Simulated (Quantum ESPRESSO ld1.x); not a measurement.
Results of a calculation; reference values are marked as such.
The neptunium ion Np62+, 31 electrons, occupied as [Ar] 3d10 4s2 4p1 (the NIST ground configuration).

Level of theory: Dirac Kohn-Sham, LDA (Slater exchange, Perdew-Zunger correlation), spin-unpolarised, spherical densities, point nucleus; open shells are shared between the two j in proportion to 2j + 1 (ld1.x of Quantum ESPRESSO 7.5).

Energy parts (hartree):
total: -25562.64
kinetic: 32220.18
electron-nucleus: -61541.39
Hartree: 4080.76
exchange-correlation: -322.19

Orbitals (lengths in bohr, moments of r in powers of bohr; <r^-3> diverges for s and p1/2; r(90%) holds 90 % of the orbital's charge):
orbital,occ.,eigenvalue (hartree),<r^-3>,<r^2>,r(90%),small-component weight
1s1/2,2,-4509.66,-,0.0002536,0.0249,1.31e-01
2s1/2,2,-958.468,-,0.003716,0.0878,3.10e-02
2p1/2,2,-930.187,-,0.002554,0.0760,3.11e-02
2p3/2,4,-781.092,36930,0.003706,0.0896,2.62e-02
3s1/2,2,-339.524,-,0.02328,0.210,1.10e-02
3p1/2,2,-327.141,-,0.02080,0.201,1.10e-02
3p3/2,4,-291.161,9679,0.02631,0.225,9.60e-03
3d3/2,4,-272.420,1731,0.01951,0.200,9.43e-03
3d5/2,6,-265.026,1327,0.02094,0.206,9.09e-03
4s1/2,2,-167.755,-,0.08911,0.398,5.12e-03
4p1/2,0.333333,-162.311,-,0.08626,0.395,5.04e-03
4p3/2,0.666667,-149.649,3552,0.1018,0.427,4.60e-03
4d3/2,0,-141.666,639.9,0.09283,0.414,4.43e-03
4d5/2,0,-139.018,483.3,0.09693,0.423,4.32e-03
5s1/2,0,-99.7683,-,0.2458,0.650,2.96e-03

The highest occupied level is 4p3/2 at -4072.2 eV. For comparison, the ionisation energy in NIST's Atomic Spectra Database is 4441 eV (theoretical). In exact Kohn-Sham theory the highest level is minus the ionisation energy; the functional's error, spin-orbit coupling or QED terms that a run lacks, the filling of open shells and the uncertainty of a tabulated value can all part the two. Summed over all electrons, <r^2> = 0.6998 bohr^2, which gives a Langevin (diamagnetic) susceptibility term of -0.554 x 10^-6 cm^3/mol.

Beside tabulated values, note that spin-unpolarised runs miss the spin-polarisation part of the exchange energy of open shells.

Run time: the run behind this took 1.3 s of wall time on one thread (processor not recorded).
